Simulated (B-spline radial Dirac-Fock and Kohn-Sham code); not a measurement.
# 2p3/2 emission of No³⁺

System: the No³⁺ ion, configuration [Rn] 5f13.

Input file task.json (cfg lists n, l and occupation; rrms is the nuclear radius in fm):

```json
{"items": [{
  "Z": 102,
  "q": 3,
  "cfg": [[1, 0, 2], [2, 0, 2], [2, 1, 6], [3, 0, 2], [3, 1, 6], [3, 2, 10], [4, 0, 2], [4, 1, 6], [4, 2, 10], [4, 3, 14], [5, 0, 2], [5, 1, 6], [5, 2, 10], [5, 3, 13], [6, 0, 2], [6, 1, 6]],
  "A": 259,
  "rrms": 5.8989,
  "do": ["binding", "quiet", "decay"],
  "holes": ["K", "L1", "L2", "L3", "M1", "M2", "M3", "M4", "M5", "N1", "N2", "N3", "N4", "N5", "N6", "N7"]
}]}
```

Run with: `python xray_run.py task.json out`

Method: one-electron (LDA, Dirac) transition rates at Dirac-Fock energies. Computed with a B-spline atomic structure program.

```
 line  multipole  energy (eV)  rate (s⁻¹)  share (%)
L3-M1         E1      14166.0    4.60e+14       5.24
L3-M2         E2      14611.5    6.19e+12     0.0704
L3-M3         E2      16138.2    5.76e+12     0.0655
L3-M4         E1      16819.7    6.57e+14       7.47
L3-M5         E1      17105.2    5.76e+15       65.5
L3-N1         E1      19747.0    1.20e+14       1.36
L3-N4         E1      20701.5    1.37e+14       1.56
L3-N5         E1      20775.5    1.28e+15       14.5
L3-N6         E2            –    2.59e+12     0.0294
L3-N7         E2            –    1.41e+13      0.160
L3-O1         E1      21356.5    3.33e+13      0.379
L3-O4         E1      21684.1    2.98e+13      0.339
L3-O5         E1      21700.4    2.77e+14       3.15
L3-P1         E1      21784.7    6.86e+12     0.0781
L3-O7         E2      21848.2    1.98e+12     0.0226
```

The listed lines hold 100.0 % of the radiative rate. A dash stands for an energy that rests on an unreliable hole state. The radiative width is 5.78 eV in the length form and 5.87 eV in the velocity form; the two differ because the transition energies are not eigenvalue differences of the potential that gave the orbitals.
